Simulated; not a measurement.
`C[Se][Ge]([Cl])([Cl])[Se]C` at its PBE0-D4/def2-TZVP geometry, where that method's forces vanish. Total charge 0; spin multiplicity 1.

```xyz
13

C    -0.7595    3.0108    0.6531
Se   -1.3631    1.3699    1.5315
Ge   -0.1444   -0.0721    0.1820
Cl   -0.6414    0.2284   -1.9008
Cl    1.9581    0.4301    0.2328
Se   -0.4725   -2.2873    0.7906
C     0.7030   -3.0392   -0.5810
H    -1.2541    3.8241    1.1814
H    -1.0629    3.0064   -0.3912
H     0.3196    3.1074    0.7474
H     0.3306   -2.7836   -1.5702
H     0.6681   -4.1177   -0.4367
H     1.7186   -2.6773   -0.4389
```

Task: What forces (eV/Å) does ωB97M-V/def2-TZVPP give on these atoms? (An estimate is asked.)

Result: Computed: 
```
C1   0.027  0.053 -0.038
Se2  0.032 -0.093 -0.030
Ge3 -0.031 -0.016  0.040
Cl4  0.004 -0.007  0.040
Cl5 -0.040 -0.011  0.005
Se6 -0.015  0.101  0.009
C7   0.044 -0.018 -0.052
H8   0.055 -0.057 -0.062
H9   0.031  0.014  0.083
H10 -0.089  0.005 -0.015
H11  0.042 -0.029  0.074
H12  0.018  0.094 -0.032
H13 -0.078 -0.038 -0.024
```

Wall times of runs on this molecule (13 atoms): B97M-V/def2-TZVPP single point, 4.7 s; PBE0-D4/def2-TZVP vibrational analysis, 3.4 min. They ran on one NVIDIA H100 GPU, with 4 threads of AMD EPYC 7R13. The hosts and some GPUs were shared, and the program was a development build.
